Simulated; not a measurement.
Values are calculated unless marked as measured or tabulated.
Species: the copper ion Cu4+. Configuration: [Ar] 3d6.5 4s0.5 (fractional occupations, a model configuration).

Level of theory: non-relativistic Kohn-Sham, PBE, spin-unpolarised, spherical densities, point nucleus (a radial shooting solver on a logarithmic mesh with Libxc functionals).

Energy parts (Ry):
part                       energy
total                 -3270.18851
kinetic                3268.06765
electron-nucleus      -7690.62291
Hartree                1281.34460
exchange-correlation   -128.97785

Orbitals (lengths in bohr, moments of r in powers of bohr; <r^-3> diverges for s and p1/2):
orbital  occ.  eigenvalue (Ry)  <r^-3>
1s          2        -648.5150       -
2s          2        -82.23737       -
2p          6        -72.79891   673.4
3s          2        -13.60378       -
3p          6        -10.62945   91.07
3d        6.5         -5.58692   10.23
4s        0.5         -3.61706       -
4p          0         -2.91717   11.76
4d          0         -1.90010   1.161

The highest occupied level is 4s at -49.213 eV. The density falls to 0.001 e/bohr^3 at r = 2.85 bohr. Summed over all electrons, <r^2> = 12.30 bohr^2, which gives a Langevin (diamagnetic) susceptibility term of -9.74 x 10^-6 cm^3/mol. The electron density at the nucleus is 1.665e+04 e/bohr^3. Virial ratio -V/T = 2.00065.

Run on one thread of a shared host, so times are rough (Arm Neoverse N1): 0.12 s of CPU time, 0.12 s wall, 15 iterations on 2476 mesh points.
